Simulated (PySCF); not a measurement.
Symmetry of computed structures. Theory: PBE0-D3(BJ)/def2-SVP geometry optimisation, gas phase in PySCF 2.14.0. The symmetry is that of the one conformer found, every atom within 0.08 Å of its image; none is proved a minimum here.

Question: `[CH3:1][C@:2]1([F:3])[CH2:4][C@H:5]([C:6]([F:7])([F:8])[F:9])[CH2:10]1`: symmetry, top, dipole?

Answer: Cs; near-prolate asymmetric top; symmetry number 1; 2 operations, which sort the 18 atoms into 13 sets; dipole 0.55 D, in the ab plane, which is the mirror; heavy atoms equivalent by symmetry: C4/C10, F7/F8.

Question: `[F:1][CH:2]([F:3])[C@@H:4]1[C@H:5]([F:6])[CH2:7][CH2:8][C@@H:9]1[F:10]` with F1–C2–C4–C5 -61°, C2–C4–C5–F6 -46°, C4–C5–C7–C8 22°, C5–C7–C8–C9 1°, C7–C8–C9–F10 93°: symmetry, top, dipole?

Answer: Cs; asymmetric top; symmetry number 1; 2 operations, which sort the 18 atoms into 11 sets; dipole 3.39 D, in the ac plane, which is the mirror; A, B, C = 1920, 1100, 893.0 MHz.

Question: Point group, rotor type and polarity of `[OH:1][c:2]1[cH:3][cH:4][c:5]2[cH:6][n:7][o:8][c:9]2[cH:10]1` with H–O1–C2–C3 180°?

Answer: Cs; asymmetric top; symmetry number 1; 2 operations, which sort the 15 atoms into 15 sets; dipole 2.58 D, in the ab plane, which is the mirror; heavy atoms equivalent by symmetry: none.

Question: What symmetry has SiHMe2(NMe2), `CN(C)[SiH](C)C`?

Answer: C1; asymmetric top; symmetry number 1; this conformer is chiral (no improper operation); dipole 0.71 D; A, B, C = 3472, 2033, 1642 MHz.

Question: `[Br:1][c:2]1[cH:3][n:4][c:5]2[cH:6][n:7][cH:8][cH:9][n:10]12`: symmetry, top, dipole?

Answer: Cs; asymmetric top; symmetry number 1; 2 operations, which sort the 14 atoms into 14 sets; dipole 2.66 D, in the ab plane, which is the mirror; heavy atoms equivalent by symmetry: none.

Cost: 5 timed runs behind this (PBE0-D3(BJ)/def2-SVP geometry optimisation; inputs of 14 to 19 atoms) took 70 s to 5.4 min of wall time each (median 2.4 min), on one thread of various AMD EPYC, Arm Neoverse and Intel Xeon processors. The hosts were shared, so the times are rough.
